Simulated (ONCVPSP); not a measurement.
Which change was made? (Cm, ONCV)

ONCVPSP 4.0.1 input, shortened (lines: element, Z, core and valence counts, functional; n l f; lmax; l rc ep ncon nbas qcut; lloc lpopt rc5 dvloc0; l nproj debl; icmod fcfact rcfact), PBEsol, scalar-relativistic:

```
  Cm 96.00   13    5  -116133      upf
    1    0    2.00
    2    0    2.00
    2    1    6.00
    3    0    2.00
    3    1    6.00
    3    2   10.00
    4    0    2.00
    4    1    6.00
    4    2   10.00
    4    3   14.00
    5    0    2.00
    5    1    6.00
    5    2   10.00
    5    3    7.00
    6    0    2.00
    6    1    6.00
    6    2    1.00
    7    0    2.00
    3
    0    2.50    0.00    4    7    4.00
    1    2.85    0.00    4    7    6.00
    2    3.10    0.00    3    8    4.80
    3    1.55    0.00    4    9   13.30
    4    5    1.00    0.00
    0    2    2.30
    1    1    1.80
    2    2    2.70
    3    2    1.20
    3    5.75    1.75
```

Cutoffs, loose and tight: the cutoffs (Ha) at which the residual kinetic energy of the hardest occupied pseudo-wave falls to 1 and 0.1 mHa per electron. They do not see the model core or the augmentation charge, which bear on the density cutoff. Test errors are all-electron minus pseudo excitation energies from the reference, over the configurations 5f7 6s2 6p6 6d1 7s1; 5f7 6s2 6p6 6d1 7s0; 5f7 6s2 6p6 6d0 7s0; 5f6 6s2 6p6 6d2 7s1; variants that change the core or the reference have their own tests. The largest error is taken over the tests solved by every variant that gives reliable tests at all, those not shown here included: 5f6 6s2 6p6 6d2 7s1; 5f7 6s2 6p6 6d1 7s0; 5f7 6s2 6p6 6d1 7s1.

The base gives: outcome: generated; cutoff, loose: 58 Ha; cutoff, tight: 66 Ha; bound ghosts: s, p; GHOST(+) flags above zero: d; largest test error (meV): -29.

Q: After one change the result is: outcome: generated; cutoff, loose: 62 Ha; cutoff, tight: 71 Ha; bound ghosts: s, p, f; GHOST(+) flags above zero: d; largest test error (meV): -29. Which change was it?
A. local potential polynomial inside 1.45 bohr (lpopt 5, dvloc0 3 Ha)
B. f: rc 1.4
C. core [Xe] 4f14, valence charge 28; reference 5d10 5f7 6s2 6p6 6d1; waves now 6s: rc 2.25 bohr, ncon 4, nbas 7, qcut 5.1 1/bohr, 2 projectors, debl 3.3 Ha; 6p: rc 2.15 bohr, ncon 3, nbas 6, qcut 8 1/bohr, 1 projector; 5d+6d: rc 1.35 bohr, ncon 3, nbas 8, qcut 11.4 1/bohr, 2 projectors; 5f: rc 1.35 bohr, ncon 3, nbas 7, qcut 13.9 1/bohr, local; local potential the f channel

A: B. The others give: local potential polynomial inside 1.45 bohr (lpopt 5, dvloc0 3 Ha) → outcome: generated; cutoff, loose: 58 Ha; cutoff, tight: 66 Ha; bound ghosts: none; GHOST(+) flags above zero: s; largest test error (meV): +101 | core [Xe] 4f14, valence charge 28; reference 5d10 5f7 6s2 6p6 6d1; waves now 6s: rc 2.25 bohr, ncon 4, nbas 7, qcut 5.1 1/bohr, 2 projectors, debl 3.3 Ha; 6p: rc 2.15 bohr, ncon 3, nbas 6, qcut 8 1/bohr, 1 projector; 5d+6d: rc 1.35 bohr, ncon 3, nbas 8, qcut 11.4 1/bohr, 2 projectors; 5f: rc 1.35 bohr, ncon 3, nbas 7, qcut 13.9 1/bohr, local; local potential the f channel → outcome: generated, projector energies reset by the program; cutoff, loose: 65 Ha; cutoff, tight: 74 Ha; bound ghosts: s, p; GHOST(+) flags above zero: none; largest test error (meV): +99.

Run times: 4 timed runs behind this needed 7.1 to 8.2 s of wall time each, on one thread (processor not recorded).
